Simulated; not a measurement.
Compare A (`CN([SiH3])[SiH2]F`) with its isomer B (`C[SiH2]N[SiH2]F`).

Program: an electronic-structure code. Geometries: PBE0-D4/def2-TZVP. ΔE: electronic, gas phase. CCSD(T)/CBS is the MP2 limit (def2-TZVPP, def2-QZVPP) plus CCSD(T) − MP2 in def2-TZVPP, frozen cores. Functionals use def2-TZVPP. B3LYP here is the variant with VWN-RPA as its local correlation; programs differ in this. One conformer a species, not always the lowest.

(1) Which isomer does CCSD(T)/CBS put lower? Give the gap. (An estimate is asked.)

(2) Give E(B) − E(A) in kcal/mol with PBE0-D4, MP2/def2-TZVPP, B3LYP-D4, ωB97M-V, B3LYP, HF/def2-TZVPP, B2PLYP. (Best estimate.)

Largest T1 diagnostic: 0.011.

Answers

(1) The calculation gave: B, by 21.3 kcal/mol.

(2) Computed: PBE0-D4 -21.2, MP2/def2-TZVPP -21.3, B3LYP-D4 -20.4, ωB97M-V -21.5, B3LYP -21.3, HF/def2-TZVPP -21.0, B2PLYP -21.3. None reverses the order clearly.

The D4 term adds +0.9 kcal/mol with B3LYP and +0.5 kcal/mol with PBE0; it sums over pairs of atoms, weighted by their polarisabilities, and B3LYP, whose exchange is more repulsive, gets the larger term.

Wall-clock times of runs on species here (13 atoms): PBE0-D4/def2-TZVPP single point (2 runs), 2.1 to 2.7 s each; CCSD(T)/def2-TZVPP single point (2 runs), 1.7 to 2.1 min each. They ran on 4 threads of Intel Xeon Platinum 8581C. The hosts were shared, and the program was a development build.
